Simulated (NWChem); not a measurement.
```tsv
	SMILES	formula	geometry optimised at
A	O[SiH](O)P	SiPH5O2	B3LYP/6-31G* (spherical d)
B	C[S][AlH][CH3]	C2H7AlS	B3LYP/6-31G* (spherical d)
C	[Be]([NH2])[SH]	BeNH3S	B3LYP/6-31G* (spherical d)
D	C=C/C=C/C#N	C5H5N	B3LYP/6-31G* (spherical d)
```

Q: Rank by dipole moment, lowest first, as NWChem gives it at RPBE/def2-SVP. Flexible species stand in one conformer each, which need not be the lowest.

A: B (0.81 D), C (2.26 D), A (2.89 D), D (4.33 D)
